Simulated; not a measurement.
Values are calculated unless marked as measured or tabulated.
Species: Ra38+. Configuration: [Kr] 4d10 4f4 (the NIST ground configuration).

Level of theory: non-relativistic Kohn-Sham, LDA (Slater exchange, Perdew-Wang correlation), spin-unpolarised, spherical densities, point nucleus; relativity is left out, which matters for an element this heavy (a radial shooting solver on a logarithmic mesh with Libxc functionals).

Energy parts (hartree):
total: -22268.4006
kinetic: 22263.6999
electron-nucleus: -50013.1904
Hartree: 5815.2311
exchange-correlation: -334.1411

Orbitals (lengths in bohr, moments of r in powers of bohr):
| orbital | occ. | eigenvalue (hartree) | <r^4> |
|---|---|---|---|
| 1s | 2 | -3417.333 | 3.929e-07 |
| 2s | 2 | -631.7179 | 0.00006196 |
| 2p | 6 | -612.1188 | 0.00003849 |
| 3s | 2 | -196.3348 | 0.001964 |
| 3p | 6 | -186.9577 | 0.001707 |
| 3d | 10 | -169.4559 | 0.001096 |
| 4s | 2 | -82.69260 | 0.03137 |
| 4p | 6 | -78.41611 | 0.03132 |
| 4d | 10 | -70.58818 | 0.02999 |
| 4f | 4 | -60.35757 | 0.02366 |

The highest occupied level is 4f at -1642.4 eV. The density falls to 0.001 e/bohr^3 at r = 1.03 bohr. The electron density at the nucleus is 4.902e+05 e/bohr^3.

Cost: the run behind this needed 0.08 s (wall time) on one thread (processor not recorded).
